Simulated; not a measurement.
Excited configurations of Ra III: one electron is placed in a higher orbital outside [Hg] 6p5. The ground configuration is [Rn]. Calculated with a radial shooting solver on a logarithmic mesh with Libxc functionals: Dirac Kohn-Sham, BLYP, spin-unpolarised, spherical densities, finite nucleus; open shells are shared between the two j in proportion to 2j + 1; Fermi nuclear charge, rms radius 5.7211 fm. Excitation = E - E(ground); binding = E(ion) - E, where the ion is the core of charge +3; n* = 3/sqrt(2 binding) in atomic units, and the quantum defect is n - n*. Eigenvalue and <r> are those of j = l + 1/2.

| outer orbital | excitation (eV) | binding (eV) | quantum defect | eigenvalue (eV) | <r> (bohr) |
|---|---|---|---|---|---|
| 5f | 20.818 | 13.163 | 1.950 | -8.433 | 2.425 |
| 6d | 17.609 | 16.372 | 3.265 | -12.615 | 3.155 |
| 6f | 26.793 | 7.188 | 1.873 | -5.681 | 6.543 |
| 7s | 16.940 | 17.041 | 4.319 | -14.208 | 3.818 |
| 7p | 21.114 | 12.866 | 3.915 | -10.271 | 4.815 |
| 7d | 25.621 | 8.360 | 3.173 | -6.920 | 6.674 |
| 7f | 29.061 | 4.920 | 2.011 | -4.025 | 10.77 |

The Delta-SCF ionisation energy is 33.981 eV (NIST Atomic Spectra Database: 31 eV, theoretical). Self-interaction in the functional shifts the binding energies and quantum defects, so they are the method's values and not measured ones. Spin polarisation and multiplet splitting are left out, so open shells lie too high by an amount that depends on their filling. Sharing an open shell by 2j + 1 raises it above the true ground level by a part of the spin-orbit splitting, which enters the differences from NIST.

Beside tabulated values, note that spin-unpolarised runs miss the spin-polarisation part of the exchange energy of open shells.

Cost: 9 timed runs behind this needed 0.2 to 0.53 s of wall time each (median 0.23 s), on one thread (processor not recorded).
